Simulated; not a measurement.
`C#[C][Hf]([F])([F])[F]` + `C[NH][Al]([F])[F]` → `C[NH][Hf]([F])([F])[F]` + `C#[C][Al]([F])[F]`  (redistribution)

Computed with an electronic-structure code on PBE0-D4/def2-TZVP structures; ΔE is electronic, products minus reactants. CCSD(T)/CBS adds triple-zeta CCSD(T) − MP2 to the extrapolated MP2 energy (def2 sets, frozen cores). This one scheme is used for every species. DFT in def2-TZVPP. Elements past krypton have def2 core potentials. For Hf outer-core shells are correlated without core-valence functions, which leaves a few kJ/mol of doubt a bond. Each species was taken in one conformer, which may not be the lowest.

```json
{"level": "revPBE-D4", "ΔE (eV)": "-0.07"}
{"level": "PBE-QIDH", "ΔE (eV)": "-0.05"}
```

**Question.** What does CCSD(T)/CBS give? (Estimate.)

**Answer.** The program gave: -0.06 eV. The listed levels differ from it by -0.01, 0.01 eV.

Largest T1 diagnostic among the species: 0.016.

Leaving LDA and LC-ωPBE aside and taking each functional with its dispersion term where it has one, the values, not all of them listed here, spread over 0.04 eV, from PBE-D4 to B97M-V. In def2-TZVPP, CCSD(T) changes the Hartree–Fock value by −0.04 eV (the triples alone add −0.00 eV) and MP2 changes it by −0.05 eV.

CCSD(T)/CBS has its own doubt, a few kJ/mol and more with outer-core shells, so smaller differences from it don't rank the levels.

Wall-clock times of runs on species here (6 to 10 atoms): revPBE-D4/def2-TZVPP single point (4 runs), 1.8 to 3.8 s each on 2 to 4 threads; CCSD(T)/def2-TZVPP single point (4 runs), 7.5 s to 9 min each on 2 to 4 threads, plus one NVIDIA H100 GPU for one of the runs. They ran on Arm Neoverse V1 or Arm Neoverse V2 (where recorded). Some hosts and some GPUs were shared with other jobs. The program was a development build.
